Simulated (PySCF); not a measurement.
These 3 structures share the formula C4H5BF2. Computed with PBE0-D3(BJ)/def2-SVP geometry optimisation, gas phase in PySCF 2.14.0. One conformer each; no zero-point energy, no entropy. No frequencies were run at this level. Point groups hold within 0.08 Å.

**Question.** Rank from lowest to highest electronic energy at this level (kJ/mol).
A. `C1CC(=C1)B(F)F`
B. `[CH2:1]=[CH:2]/[CH:3]=[CH:4]\[B:5]([F:6])[F:7]` with C1–C2–C3–C4 180°
C. `[F:1][B:2]([F:3])[CH2:4][C:5]1=[CH:6][CH2:7]1` with F1–B2–C4–C5 -117°, B2–C4–C5–C6 104°

**Answer.** B (0.0), A (23.0), C (126.9).

As drawn, the highest has a three-membered ring, which the lowest lacks.

| SMILES | E (Eh) | E rel (kJ/mol) | dipole (D) | point group | A, B, C (MHz) |
| --- | --- | --- | --- | --- | --- |
| C=C/C=C\B(F)F | -379.37339 | 0.0 | 2.36 | – | 6840, 1349, 1127 |
| FB(F)C1=CCC1 | -379.36463 | 23.0 | 2.33 | Cs | 5751, 1714, 1343 |
| FB(F)CC1=CC1 | -379.32507 | 126.9 | 1.44 | C1 | 5273, 1603, 1403 |

**Question.** As an exercise, what shares would exp(−E/RT) give at 1000 K from these electronic energies alone (no entropy, no degeneracies)?

**Answer.** RT = 8.314 kJ/mol: C=C/C=C\B(F)F 94.1 %, FB(F)C1=CCC1 5.9 %, FB(F)CC1=CC1 under 0.1 %.

Timing: 3 timed runs behind this (PBE0-D3(BJ)/def2-SVP geometry optimisation; inputs of 12 atoms) took 36 to 84 s of wall time each, on one thread of Arm Neoverse N1 or Arm Neoverse V2 (where recorded). Some hosts were shared with other jobs.
